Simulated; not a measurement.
Gas-phase electronic energies from the program, PBE0-D4/def2-TZVP geometries. CBS: MP2 limit from def2 TZ/QZ plus the TZ coupled-cluster correction, frozen cores. This one scheme is used for every species. Functionals use def2-TZVPP. Elements past krypton have def2 core potentials. For Sn outer-core shells are correlated without core-valence functions, which leaves a few kJ/mol of doubt a bond. One conformer a species, not always the lowest.

Reaction (ligand exchange at the Sn–S bond): `C[S][Sn][F]` + silanol → `[F][Sn][O][SiH3]` + CH₃SH

Is it downhill or uphill in electronic energy at CCSD(T)/CBS, and by how much? (Estimate.)

The calculation gave: Uphill: ΔE = +0.04 eV.

What do these levels give: PBE0-D4, ωB97X-V, r2SCAN, r2SCAN0, BHLYP, MP2/def2-TZVPP? (Best estimate.)

Computed: PBE0-D4 0.16, ωB97X-V -0.01, r2SCAN 0.12, r2SCAN0 0.13, BHLYP 0.03, MP2/def2-TZVPP 0.04 eV.

Largest T1 diagnostic among the species: 0.016.

At CCSD(T), def2-SVP lies −0.05 eV from the extrapolated value and def2-TZVPP −0.02 eV. In def2-TZVPP, CCSD(T) changes the Hartree–Fock value by +0.09 eV (the triples alone add +0.03 eV) and MP2 changes it by +0.11 eV.

Wall times of runs on species here (6 to 7 atoms): PBE0-D4/def2-TZVPP single point (4 runs), 0.35 to 6.5 s each; PBE0-D4/def2-TZVP vibrational analysis (3 runs), 7.5 s to 2.3 min each. They ran on 2 to 4 threads of Intel Xeon 6975P-C (where recorded). Some hosts were shared, so the times are rough. The program was a development build.
